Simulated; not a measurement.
Geometry (Å), basis def2-TZVPD:
```xyz
10

C     -1.95802     0.18286     0.38526
C     -0.69480     0.60548    -0.25057
C      0.53306    -0.12471    -0.05151
O      0.65650    -1.12473     0.63060
O      1.58428     0.42631    -0.72148
H     -2.35645     0.97668     1.02777
H     -1.81268    -0.71582     0.98147
H     -2.72983    -0.00911    -0.36897
H     -0.66379     1.48167    -0.88477
H      2.35507    -0.12779    -0.52750
```

Output of a run of the program:

```
Functional definition: wB97M-V
integrals: 0.19 GiB planned
1145 factors; their error is unknown
integrals: 0.22 GiB planned
425 factors; integrals over basis functions are off by at most 1.7e-5 eV
mean field: 2.49 GiB planned
mean field evaluation 1: about -7280.1048 eV, gradient 4.1e1 eV
mean field evaluation 2: about -7280.5500 eV, gradient 4.2e1 eV
mean field evaluation 4: about -7286.0604 eV, gradient 2.3e0 eV
mean field evaluation 8: about -7286.0968 eV, gradient 1.1e-1 eV
mean field evaluation 16: about -7286.0815 eV, gradient 1.1e-3 eV
mean field -7286.08147307 eV, -267.7585554521 hartree, gradient 5.5e-5 eV, S^2 0.756848; 0 other end points of the search recorded, 0 dependent functions left out
the calculation of the forces begins
reference -7286.08153866 eV, -267.7585578623 hartree; 20, 19 occupied and 216, 217 virtual orbitals, 1145 factors
Total energy: -7286.08153866 eV, -267.7585578623 hartree
Atom 0 at    -1.958019     0.182857     0.385259 Å, force    -0.038134    -0.017745     0.022527 eV/Å
Atom 1 at    -0.694800     0.605484    -0.250575 Å, force    -0.038623     0.051285    -0.025199 eV/Å
Atom 2 at     0.533065    -0.124714    -0.051511 Å, force     0.155809    -0.134212     0.054445 eV/Å
Atom 3 at     0.656497    -1.124733     0.630595 Å, force    -0.023908     0.213559    -0.145891 eV/Å
Atom 4 at     1.584278     0.426311    -0.721477 Å, force    -0.088894    -0.095910     0.092496 eV/Å
Atom 5 at    -2.356447     0.976676     1.027775 Å, force     0.033480    -0.029097    -0.027716 eV/Å
Atom 6 at    -1.812682    -0.715822     0.981474 Å, force     0.007636     0.016761    -0.013880 eV/Å
Atom 7 at    -2.729832    -0.009110    -0.368965 Å, force     0.046338     0.005557     0.022535 eV/Å
Atom 8 at    -0.663786     1.481670    -0.884767 Å, force     0.021512    -0.030701     0.016357 eV/Å
Atom 9 at     2.355073    -0.127794    -0.527501 Å, force    -0.075216     0.020503     0.004326 eV/Å
Dipole moment:    -0.203033     0.304739    -0.163598 e Å
```

**Question.** Write an input that produces this run.

**Answer.** Several could match; the one computed here: 
Input:
```yaml
crystal:
  periodic: [false, false, false]
  atoms:
    - {symbol: C, position_ang: [-1.95801932, 0.18285664, 0.38525923]}
    - {symbol: C, position_ang: [-0.69479984, 0.60548378, -0.25057466]}
    - {symbol: C, position_ang: [0.53306484, -0.12471395, -0.05151133]}
    - {symbol: O, position_ang: [0.65649707, -1.12473274, 0.63059536]}
    - {symbol: O, position_ang: [1.58427789, 0.42631052, -0.72147723]}
    - {symbol: H, position_ang: [-2.35644705, 0.97667557, 1.02777498]}
    - {symbol: H, position_ang: [-1.81268154, -0.71582245, 0.98147414]}
    - {symbol: H, position_ang: [-2.72983195, -0.00911014, -0.36896537]}
    - {symbol: H, position_ang: [-0.66378600, 1.48166985, -0.88476697]}
    - {symbol: H, position_ang: [2.35507267, -0.12779394, -0.52750141]}
basis:
  gaussian:
    orbitals: def2-TZVPD
hamiltonian:
  xc: {name: wB97M-V}
magnetization: {spin_polarized: true, initial_magnetization: 1}
output: {forces: true}
```
